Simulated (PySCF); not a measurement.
The 21-electron isoelectronic series, spin-free X2C

All values are computed (PySCF 2.14, energy differences of UHF-based or UKS calculations, no spin-orbit coupling). Each ion has its own even-tempered basis scaled to its charge (16s13p7d4f3g for the first); frozen: [Ne]. Ionisation energies in eV.

```json
{"ion": "Cf⁷⁷⁺", "configuration": "[Ar] 3d3 (4F)", "UHF": "10194.4", "LDA": "10191.0", "PBE": "10191.8", "PBE0": "10192.9", "r2SCAN": "10195.4", "MP2 (outer shells)": "10194.5", "NIST (with spin-orbit, Breit and QED)": "10330 ± 120 (t)"}
{"ion": "Es⁷⁸⁺", "configuration": "[Ar] 3d3 (4F)", "UHF": "10450.3", "LDA": "10446.8", "PBE": "10447.7", "PBE0": "10448.8", "r2SCAN": "10451.4", "MP2 (outer shells)": "10450.4", "NIST (with spin-orbit, Breit and QED)": "10590 ± 120 (t)"}
{"ion": "Fm⁷⁹⁺", "configuration": "[Ar] 3d3 (4F)", "UHF": "10709.5", "LDA": "10705.9", "PBE": "10706.8", "PBE0": "10707.9", "r2SCAN": "10710.6", "MP2 (outer shells)": "10709.6", "NIST (with spin-orbit, Breit and QED)": "10860 ± 140 (t)"}
{"ion": "Md⁸⁰⁺", "configuration": "[Ar] 3d3 (4F)", "UHF": "10971.9", "LDA": "10968.3", "PBE": "10969.2", "PBE0": "10970.3", "r2SCAN": "10973.0", "MP2 (outer shells)": "10972.1", "NIST (with spin-orbit, Breit and QED)": "11130 ± 150 (t)"}
{"ion": "No⁸¹⁺", "configuration": "[Ar] 3d3 (4F)", "UHF": "11237.7", "LDA": "11234.0", "PBE": "11235.0", "PBE0": "11236.1", "r2SCAN": "11238.8", "MP2 (outer shells)": "11237.9", "NIST (with spin-orbit, Breit and QED)": "11410 ± 160 (t)"}
{"ion": "Rf⁸³⁺", "configuration": "[Ar] 3d3 (4F)", "UHF": "11779.4", "LDA": "11775.5", "PBE": "11776.5", "PBE0": "11777.7", "r2SCAN": "11780.5", "MP2 (outer shells)": "11779.6", "NIST (with spin-orbit, Breit and QED)": "11960 ± 190 (t)"}
{"ion": "Db⁸⁴⁺", "configuration": "[Ar] 3d3 (4F)", "UHF": "12055.2", "LDA": "12051.2", "PBE": "12052.3", "PBE0": "12053.5", "r2SCAN": "12056.3", "MP2 (outer shells)": "12055.4", "NIST (with spin-orbit, Breit and QED)": "12250 ± 200 (t)"}
{"ion": "Sg⁸⁵⁺", "configuration": "[Ar] 3d3 (4F)", "UHF": "12334.4", "LDA": "12330.3", "PBE": "12331.4", "PBE0": "12332.6", "r2SCAN": "12335.5", "MP2 (outer shells)": "12334.6", "NIST (with spin-orbit, Breit and QED)": "12540 ± 220 (t)"}
{"ion": "Bh⁸⁶⁺", "configuration": "[Ar] 3d3 (4F)", "UHF": "12616.9", "LDA": "12612.8", "PBE": "12613.9", "PBE0": "12615.1", "r2SCAN": "12618.0", "MP2 (outer shells)": "12617.1", "NIST (with spin-orbit, Breit and QED)": "12830 ± 240 (t)"}
```

**Question.** Interpolate the row of Lr⁸²⁺.

**Answer.** configuration [Ar] 3d3 (4F); UHF 11506.9; LDA 11503.1; PBE 11504.1; PBE0 11505.3; r2SCAN 11508.0; MP2 (outer shells) 11507.1; NIST (with spin-orbit, Breit and QED) 11680 ± 170 (t).

Each ion has its own basis, which adds noise of up to about 0.1 % along the series.

NIST values marked (s) are semi-empirical, (t) theoretical. Open shells are high-spin determinants of the terms that Hund's rules give; for the heavier ions, far from LS coupling, these are not the ground levels.

Spin-orbit coupling of the open shells is absent from the calculated values and included in NIST's; it grows fast with Z.
